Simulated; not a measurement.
The gradient vanishes at this geometry of Ga3O2.

```xyz
5

Ga     1.5950    -0.1231     0.3723
Ga    -0.8566     1.2852     0.3724
Ga    -1.0890    -1.9572    -1.2505
O      0.8913     1.4898     0.9555
O     -0.2745    -0.5395    -0.3443
```
Charge 0, spin multiplicity 2.

A frequency calculation with PBE-D3(BJ)/def2-TZVP, unrestricted as run follows. What does it show?

Minimum. Vibrational wavenumbers (cm⁻¹): 50, 72, 160, 185, 185, 237, 490, 549, 655. The finite-difference Hessian keeps the D3 coordination weights fixed. At this point <S²> = 0.75. The multiplicity was held at 2; other spin states were not compared, and one may lie lower.
